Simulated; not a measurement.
Results of a calculation; reference values are marked as such.
Species: Sc3+. Configuration: [Ar]. Level of theory: non-relativistic Kohn-Sham, SOGGA, spin-polarised, spherical densities, point nucleus (a radial shooting solver on a logarithmic mesh with Libxc functionals).

Local quantities along the radius. ELF = 1/(1 + alpha^2) is the electron localisation function; alpha = (tau - tau_W)/tau_unif compares the Pauli kinetic energy density with that of the uniform gas (summed over spins).

```
   r/bohr * ELF (the largest magnitude, 1, reaches the edge; | marks zero)
 0.005566 |                                                      *
 0.007075 |                                                      *
 0.009067 |                                                      *
  0.01153 |                                                      *
  0.01465 |                                                      *
  0.01863 |                                                      *
  0.02387 |                                                      *
  0.03035 |                                                      *
  0.03858 |                                                     *
  0.04943 |                                                    *
  0.06284 |                                               *
  0.07989 |                                 *
   0.1016 |                 *
   0.1301 |              *
   0.1654 |                         *
   0.2103 |                                        *
   0.2695 |                                              *
   0.3426 |                                            *
   0.4356 |                        *
   0.5537 |     *
   0.7096 |                  *
    0.902 |                                            *
    1.147 |                                                *
    1.469 |                                             *
    1.868 |                                *
    2.375 |         *
    3.019 |*
    3.869 *
```

On this mesh the ELF has minima near r = 0.12, 0.55 bohr, which separate the shells, and maxima near 0.30 (0.85), 1.1 (0.89).

Self-consistent cycle (total energy in hartree, residual of the potential): 1: -756.004584, 5e+00; 2: -757.131174, 3e+00; 3: -757.716848, 2e-01; 4: -757.717745, 9e-02; 5: -757.718462, 3e-03; 6: -757.718463, 4e-04; 7: -757.718463, 2e-04; 8: -757.718463, 3e-06; 9: -757.718463, 1e-06; 10: -757.718463, 6e-07; 11: -757.718463, 2e-07; 12: -757.718463, 3e-09.

The run behind this took 0.13 s of wall time on one thread (processor not recorded).
